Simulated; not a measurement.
Values are calculated unless marked as measured or tabulated.
Polarisability of the indium ion In+, [Kr] 4d10 5s2, at imaginary frequency. Code: a radial shooting solver on a logarithmic mesh with Libxc functionals. Model: non-relativistic Kohn-Sham, LB94 model potential, spin-polarised, spherical densities, point nucleus; relativity is left out, which matters for an element this heavy. Response by self-consistent Sternheimer equations with the Hartree and adiabatic LDA kernel.

w (hartree),alpha1(iw) (bohr^3),alpha2(iw) (bohr^5)
0.00266,22.38,112.2
0.0143,22.34,112.1
0.0360,22.10,111.6
0.0697,21.37,110.2
0.118,19.75,106.6
0.186,16.98,99.39
0.280,13.37,87.00
0.413,9.746,69.41
0.605,6.791,49.36
0.892,4.621,31.15
1.35,3.036,17.62
2.12,1.825,8.961
3.59,0.9099,3.937
6.94,0.3290,1.304
17.5,0.07298,0.2367

Static values: alpha1 = 22.38 bohr^3 (3.316 angstrom^3; uncoupled 43.60), alpha2 = 112.2 bohr^5, alpha3 = 1045 bohr^7. C6 = 146.0, C8 = 4288, triple-dipole C9 = 2218 atomic units. One-pole (London) frequency 4 C6 / (3 alpha1^2) = 0.389 hartree, against 0.731 for minus the highest occupied eigenvalue.

Run time: the run behind this took 1.1 s on one thread (processor not recorded).
